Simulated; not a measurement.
Program: an electronic-structure code.

Input:

```yaml
crystal:
  periodic: [false, false, false]
  atoms:
    - { symbol: C, position_ang: [0.147396, -2.935348, -0.285936] }
    - { symbol: C, position_ang: [0.413453, -1.742632, 0.273819] }
    - { symbol: O, position_ang: [0.034523, -0.559469, -0.288015] }
    - { symbol: Si, position_ang: [0.143273, 0.957439, 0.46875] }
    - { symbol: C, position_ang: [-0.048425, 2.185072, -0.926055] }
    - { symbol: O, position_ang: [-1.007538, 1.124787, 1.675601] }
    - { symbol: H, position_ang: [-0.407294, -3.006113, -1.233322] }
    - { symbol: H, position_ang: [0.491345, -3.856622, 0.202928] }
    - { symbol: H, position_ang: [0.972062, -1.666421, 1.228263] }
    - { symbol: H, position_ang: [1.444866, 1.045234, 1.205318] }
    - { symbol: H, position_ang: [-0.037294, 3.225181, -0.543268] }
    - { symbol: H, position_ang: [0.776867, 2.072341, -1.657979] }
    - { symbol: H, position_ang: [-1.002371, 2.022448, -1.468447] }
    - { symbol: H, position_ang: [-1.933664, 1.104804, 1.377142] }
basis:
  gaussian: { orbitals: def2-SVP }
hamiltonian:
  xc: pbe
  dispersion: d4
neb:
  order_check: false
  images: 9
  f_tol: 0.2
  max_iterations: 8
  final_atoms:
    - { symbol: C, position: [0.12161121, -2.46386388, 0.61337516] }
    - { symbol: C, position: [0.49471473, -1.8326201, -0.51657644] }
    - { symbol: O, position: [0.34140551, -0.50891092, -0.805867] }
    - { symbol: Si, position: [0.12060806, 0.75613801, 0.31084716] }
    - { symbol: C, position: [0.03550195, 2.2871919, -0.75738166] }
    - { symbol: O, position: [-1.24502981, 0.53403974, 1.26266761] }
    - { symbol: H, position: [-0.38412196, -1.93968315, 1.43837048] }
    - { symbol: H, position: [0.31142542, -3.54155943, 0.7128688] }
    - { symbol: H, position: [0.97206485, -2.37622656, -1.35206075] }
    - { symbol: H, position: [1.24840261, 0.75180511, 1.29406966] }
    - { symbol: H, position: [-0.11276285, 3.1924254, -0.13498768] }
    - { symbol: H, position: [0.97378553, 2.41090595, -1.33518698] }
    - { symbol: H, position: [-0.8008609, 2.22163722, -1.48313108] }
    - { symbol: H, position: [-2.08954534, 0.47942172, 0.78179172] }
  initial_path: idpp
```

Run as:

```bash
$ dft run input.yaml --threads 2 --pin off --max-ram 3072MiB --backend cpu --events-out ev --progress --plain --runs-dir out
```

Task: What happens when this is run?

Result: The input was rejected before any iteration.

```
Error: 14 input errors — fix all and re-run
  1. invalid value for `neb.final_atoms`: atom 0 takes position alone, and under basis.gaussian position_ang alone
  2. invalid value for `neb.final_atoms`: atom 1 takes position alone, and under basis.gaussian position_ang alone
  3. invalid value for `neb.final_atoms`: atom 2 takes position alone, and under basis.gaussian position_ang alone
  4. invalid value for `neb.final_atoms`: atom 3 takes position alone, and under basis.gaussian position_ang alone
  5. invalid value for `neb.final_atoms`: atom 4 takes position alone, and under basis.gaussian position_ang alone
  6. invalid value for `neb.final_atoms`: atom 5 takes position alone, and under basis.gaussian position_ang alone
  7. invalid value for `neb.final_atoms`: atom 6 takes position alone, and under basis.gaussian position_ang alone
[...]
 12. invalid value for `neb.final_atoms`: atom 11 takes position alone, and under basis.gaussian position_ang alone
 13. invalid value for `neb.final_atoms`: atom 12 takes position alone, and under basis.gaussian position_ang alone
 14. invalid value for `neb.final_atoms`: atom 13 takes position alone, and under basis.gaussian position_ang alone
```

The PBE-D4/def2-SVP path search behind this (14 atoms in its input) lasted 0.05 s of wall time on 2 threads of AMD EPYC 7R43 (Zen 3). The host was shared with other jobs. The program was a development build.
